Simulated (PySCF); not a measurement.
Al2(mu-F)2(H)4 (Al2F2H4), SMILES [AlH2][F].[F][AlH2] (of the two monomers; the molecule is their bridged dimer), neutral, multiplicity 1. Atoms are numbered in the order given.

```xyz
8

Al     0.0000     0.0000    -1.4144
Al     0.0000     0.0000     1.4144
F      0.0000     1.1887     0.0000
H     -1.4165     0.0000    -2.0995
H      1.4165     0.0000    -2.0995
F      0.0000    -1.1887     0.0000
H     -1.4165     0.0000     2.0995
H      1.4165     0.0000     2.0995
```
Charge 0, spin multiplicity 1.

The structure is a stationary point at ωB97X-D3(BJ)/def2-SVP. The isomer is the one that the SMILES or the coordinates give; other isomers of the formula were not compared.

Method: PBE0/pcSseg-1 in PySCF.

GIAO shieldings, no solvent; atoms alike by connectivity are averaged. δ = σ(ref) − σ: ¹⁹F against CFCl3 (σ = 167.2 ppm); ¹H against TMS (σ = 31.56 ppm), references at their B3LYP-D3(BJ)/def2-TZVP geometries, non-relativistic.

```tsv
nucleus	atoms	count	δ (ppm)
¹⁹F	F3, F6	2	-191.6
¹H	H4, H5, H7, H8	4	4.70
```
